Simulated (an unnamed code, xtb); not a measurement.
# CH3FGa2Si: which of two structures lies lower

Structure I: a singlet given by its coordinates. Structure II: a singlet given by its coordinates. Both are isolated molecules in the gas phase, relaxed with B3LYP/6-31G*.

I (Å):

```xyz
8

C     2.1304    0.1233    1.4707
F     1.1226   -4.2304   -1.0638
Ga    1.3275   -2.8291   -0.0068
Ga    0.2121   -0.7407    1.4284
Si    3.1433   -1.2991    0.7806
H     3.1513   -2.2102    2.0176
H     2.1001    1.0205    0.8451
H     2.3381    0.3882    2.5126
```

Close contacts (Å): C1–Ga4 2.10, C1–Si5 1.88, F2–Ga3 1.77, Ga3–Ga4 2.77, Ga3–Si5 2.50, C1–H7 1.09, C1–H8 1.09, Si5–H6 1.54.

II (Å):

```xyz
8

C    -1.3735    0.5191    0.5125
F     0.7550    0.4237   -1.9303
Ga    0.3702   -1.5349   -2.1838
Ga    0.4316    1.7078   -0.3811
Si   -1.0257   -1.2121    0.2024
H    -1.4151    0.9490    1.5163
H    -2.0362    1.0481   -0.1833
H    -0.3716   -1.6862    1.4893
```

Close contacts (Å): C1–Ga4 2.34, C1–Si5 1.79, F2–Ga3 2.01, F2–Ga4 2.04, Ga3–Si5 2.78, C1–H6 1.09, C1–H7 1.10, Si5–H8 1.52.

Question: Estimate E(II) − E(I) at the level CCSD(T)/def2-SVP + ΔMP2/def2-TZVPP.

Answer: Calculated at CCSD(T)/def2-SVP + ΔMP2/def2-TZVPP: E(II) − E(I) = +5.2 kcal/mol, so structure I lies lower.

How the difference moves with the method:

```
                             level      geometry  E(II) − E(I) (kcal/mol)  departure from the last row (kcal/mol)  job, with rough time for the two
                      B3LYP/6-31G*  B3LYP/6-31G*                      −3.4                                    −8.6             optimisation, 2.1 min
                       HF/def2-SVP  B3LYP/6-31G*                      −6.1                                   −11.3           part of the CCSD(T) run
                      MP2/def2-SVP  B3LYP/6-31G*                      +7.5                                    +2.2           part of the CCSD(T) run
                  CCSD(T)/def2-SVP  B3LYP/6-31G*                      +1.9                                    −3.4                      single point
CCSD(T)/def2-SVP + ΔMP2/def2-TZVPP  B3LYP/6-31G*                      +5.2                                                        single point, 89 s
```

B3LYP/6-31G*, HF/def2-SVP put the two in the other order. The largest departure from CCSD(T)/def2-SVP + ΔMP2/def2-TZVPP is that of HF/def2-SVP, 11.3 kcal/mol. Levels run at GFN2-xTB geometries aren't shown. The last row adds to CCSD(T) the change of the MP2 difference between the two basis sets, here +3.4 kcal/mol, a large step that makes the value less sure.

With harmonic frequencies from B3LYP/6-31G* (ideal gas, rigid rotor, one conformer each, 298.15 K, 1 atm): on the last row, ΔE + ΔZPE = +4.8 kcal/mol. A mode under 50 cm⁻¹ makes harmonic enthalpies and free energies unreliable, so none is given.

The correlated steps freeze 25 core orbitals; the filled d shell of Ga is correlated, in a basis made for valence electrons. Programs: unnamed code; the last row on 2 threads of Intel(R) Xeon(R) Platinum 8488C (Sapphire Rapids) on a shared host.
